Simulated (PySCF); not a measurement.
Isomers of C7H11BO.

All values: CAM-B3LYP/def2-SVPD (PySCF) at PBE0-D3(BJ)/def2-SVP geometries, gas phase, one conformer each. Core orbitals are frozen in the response; Δα² is half the sum of the squared differences of the principal polarisabilities.

Problem. Rank by HOMO–LUMO gap, lowest first.
A. `[CH:1]#[C:2][B:3]1[CH2:4][CH2:5][CH2:6][C@H:7]1[O:8][CH3:9]` with C6–C7–O8–C9 -68°, C2–B3–C4–C5 -172°, B3–C4–C5–C6 -30°, C4–C5–C6–C7 40°, C5–C6–C7–O8 -164°
B. `[CH:1]#[C:2][C@H:3]1[CH2:4][CH2:5][CH2:6][B:7]1[O:8][CH3:9]` with C6–B7–O8–C9 4°, C2–C3–C4–C5 79°, C3–C4–C5–C6 42°, C4–C5–C6–B7 -30°, C5–C6–B7–O8 -173°
C. `[CH3:1][CH2:2][CH2:3][BH:4][c:5]1[cH:6][cH:7][cH:8][o:9]1` with C1–C2–C3–B4 67°, C2–C3–B4–C5 -158°, C3–B4–C5–C6 -176°
D. `[CH:1]#[C:2][C@@H:3]1[BH:4][CH2:5][CH2:6][C@@H:7]1[O:8][CH3:9]` with C6–C7–O8–C9 176°, C2–C3–B4–C5 -102°, C3–B4–C5–C6 9°, B4–C5–C6–C7 -28°, C5–C6–C7–O8 162°
E. `[CH:1]#[C:2][C@@H:3]1[BH:4][CH2:5][CH2:6][C@H:7]1[O:8][CH3:9]` with C6–C7–O8–C9 -77°, C2–C3–B4–C5 -146°, C3–B4–C5–C6 -11°, B4–C5–C6–C7 30°, C5–C6–C7–O8 -159°

Solution. C (7.75 eV), A (8.24 eV), E (8.66 eV), D (8.79 eV), B (9.32 eV).

Problem. Rank by polarisability anisotropy Δα, highest first.
A. `[CH:1]#[C:2][C@@H:3]1[BH:4][CH2:5][CH2:6][C@H:7]1[O:8][CH3:9]` with C6–C7–O8–C9 -77°, C2–C3–B4–C5 -146°, C3–B4–C5–C6 -11°, B4–C5–C6–C7 30°, C5–C6–C7–O8 -159°
B. `[CH3:1][CH2:2][CH2:3][BH:4][c:5]1[cH:6][cH:7][cH:8][o:9]1` with C1–C2–C3–B4 67°, C2–C3–B4–C5 -158°, C3–B4–C5–C6 -176°
C. `[CH:1]#[C:2][C@@H:3]1[BH:4][CH2:5][CH2:6][C@@H:7]1[O:8][CH3:9]` with C6–C7–O8–C9 176°, C2–C3–B4–C5 -102°, C3–B4–C5–C6 9°, B4–C5–C6–C7 -28°, C5–C6–C7–O8 162°
D. `[CH:1]#[C:2][B:3]1[CH2:4][CH2:5][CH2:6][C@H:7]1[O:8][CH3:9]` with C6–C7–O8–C9 -68°, C2–B3–C4–C5 -172°, B3–C4–C5–C6 -30°, C4–C5–C6–C7 40°, C5–C6–C7–O8 -164°

Solution. B (8.39 Å³), D (5.87 Å³), A (4.97 Å³), C (3.16 Å³).

All values together:

| SMILES | μ (D) | HOMO (eV) | LUMO (eV) | α (Å³) | Δα (Å³) | ΔSCF removal energy (eV) |
| --- | --- | --- | --- | --- | --- | --- |
| C#C[C@H]1CCCB1OC | 2.15 | -8.36 | 0.95 | 14.14 | 3.36 | 9.10 |
| C#C[C@@H]1BCC[C@H]1OC | 2.10 | -8.58 | 0.08 | 14.38 | 4.97 | 9.31 |
| C#C[C@@H]1BCC[C@@H]1OC | 0.97 | -8.67 | 0.12 | 14.28 | 3.16 | 9.34 |
| C#CB1CCC[C@H]1OC | 1.06 | -8.70 | -0.45 | 14.63 | 5.87 | 9.36 |
| CCCBc1ccco1 | 1.52 | -8.26 | -0.51 | 15.26 | 8.39 | 8.97 |

Conformers: `[CH:1]#[C:2][C@H:3]1[CH2:4][CH2:5][CH2:6][B:7]1[O:8][CH3:9]` with C6–B7–O8–C9 4°, C2–C3–C4–C5 79°, C3–C4–C5–C6 42°, C4–C5–C6–B7 -30°, C5–C6–B7–O8 -173°; `[CH:1]#[C:2][C@@H:3]1[BH:4][CH2:5][CH2:6][C@H:7]1[O:8][CH3:9]` with C6–C7–O8–C9 -77°, C2–C3–B4–C5 -146°, C3–B4–C5–C6 -11°, B4–C5–C6–C7 30°, C5–C6–C7–O8 -159°; `[CH:1]#[C:2][C@@H:3]1[BH:4][CH2:5][CH2:6][C@@H:7]1[O:8][CH3:9]` with C6–C7–O8–C9 176°, C2–C3–B4–C5 -102°, C3–B4–C5–C6 9°, B4–C5–C6–C7 -28°, C5–C6–C7–O8 162°; `[CH:1]#[C:2][B:3]1[CH2:4][CH2:5][CH2:6][C@H:7]1[O:8][CH3:9]` with C6–C7–O8–C9 -68°, C2–B3–C4–C5 -172°, B3–C4–C5–C6 -30°, C4–C5–C6–C7 40°, C5–C6–C7–O8 -164°; `[CH3:1][CH2:2][CH2:3][BH:4][c:5]1[cH:6][cH:7][cH:8][o:9]1` with C1–C2–C3–B4 67°, C2–C3–B4–C5 -158°, C3–B4–C5–C6 -176°.

Time and hardware: 5 timed runs behind this (TDDFT CAM-B3LYP/def2-SVPD; inputs of 20 atoms) took 3.8 to 16 min of wall time each (median 9 min), on one thread of Arm Neoverse N1 or Arm Neoverse V1. The hosts were shared with other jobs, which can slow a run.
